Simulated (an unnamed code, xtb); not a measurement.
## C5H2ClF: 6 structures ranked

6 gas-phase structures of C5H2ClF, from a drawn sample of its isomers (lower ones may exist). Each was relaxed with GFN2-xTB:

A. `C#CC1=C[C@]1(F)Cl`, a singlet
B. `C#C[C@]1(F)C=C1Cl`, a singlet
C. `C#CC1=C(Cl)[C@@H]1F`, a singlet
D. `C#CC#C[C@H](F)Cl`, a singlet
E. `C#C[C@]1(Cl)C=C1F`, a singlet
F. `C#CC(F)(Cl)C#C`, a singlet

Task: Which do you expect lowest at r2SCAN-D4/def2-SVP, and how would the others follow?

Result: Calculated order at r2SCAN-D4/def2-SVP: D (0.000), A (0.284), C (0.321), B (0.637), F (0.726), E (0.874) eV. Less than 1 kcal/mol parts A and C, so the order within that pair means little.

Energies above the lowest of each column, in eV; the last columns are at PBE-D3(BJ)/def2-SVP geometries and were run for some of them only (a dash: not run or not comparable):

```
structure  GFN2-xTB  HF/STO-3G  r2SCAN-D4/def2-SVP  PBE-D3(BJ)/def2-SVP  CCSD(T)/def2-SVP + ΔMP2/def2-TZVPP
        D     0.000      0.000               0.000                0.000                               0.000
        A     0.433      0.614               0.284                0.248                               0.501
        C     0.316      0.895               0.321                0.248                               0.515
        B     0.608      1.161               0.637                0.577                                   –
        F     0.390      0.534               0.726                0.744                                   –
        E     0.793      0.936               0.874                    –                                   –
```

Every level run on D puts it lowest or level with the lowest. Frequencies (GFN2-xTB) were run for A, C, D alone. ΔMP2 is the change of the MP2 energy from the smaller to the larger basis.

Over these structures GFN2-xTB departs from r2SCAN-D4/def2-SVP by 0.105 eV on average once a common shift is removed. The r2SCAN-D4/def2-SVP energy: about 3.6 s on a shared host (unnamed code, xtb 6.7.1).

Hardware for the timed runs behind this: 2 threads of Arm Neoverse N1. The machines were shared with other jobs. The unnamed code was a development build.
